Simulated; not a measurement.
Rg, 111 electrons, occupied as [Rn] 5f14 6d10 7s1 (a chosen configuration; the ground configuration is not known). Calculated with a radial shooting solver on a logarithmic mesh with Libxc functionals: Dirac Kohn-Sham, OLYP, spin-unpolarised, spherical densities, finite nucleus; Fermi nuclear charge, rms radius 6.05 fm (estimated from 0.836 A^(1/3) + 0.57 fm).

Radial electron density D(r) = 4 pi r^2 rho(r):

```
   r/bohr * D(r) (the largest magnitude, 225, reaches the edge; | marks zero)
0.0009876 |                *
 0.001349 |                      *
 0.001843 |                             *
 0.002518 |                                    *
  0.00344 |                                           *
   0.0047 |                                               *
 0.006421 |                                                *
 0.008772 |                                            *
  0.01198 |                                         *
  0.01637 |                                         *
  0.02237 |                                                *
  0.03056 |                                                      *
  0.04174 |                                                 *
  0.05703 |                                             *
  0.07791 |                                                     *
   0.1064 |                                                   *
   0.1454 |                                      *
   0.1986 |                                          *
   0.2714 |                                  *
   0.3737 |                  *
   0.5106 |                 *
   0.6975 |            *
   0.9529 |      *
    1.302 |   *
    1.779 | *
     2.43 |*
    3.319 *
    4.535 *
    6.195 *
    8.464 *
```

D(r) has 5 maxima, at r = 0.00574, 0.0313, 0.0900, 0.213, 0.494 bohr, and minima at 0.0136, 0.0548, 0.156, 0.421 bohr, inside which lie 2.24, 10.54, 30.40, 63.60 electrons.

The run behind this needed 0.28 s of wall time on one thread of Arm Neoverse N1. The host was shared with other jobs, which can slow a run.
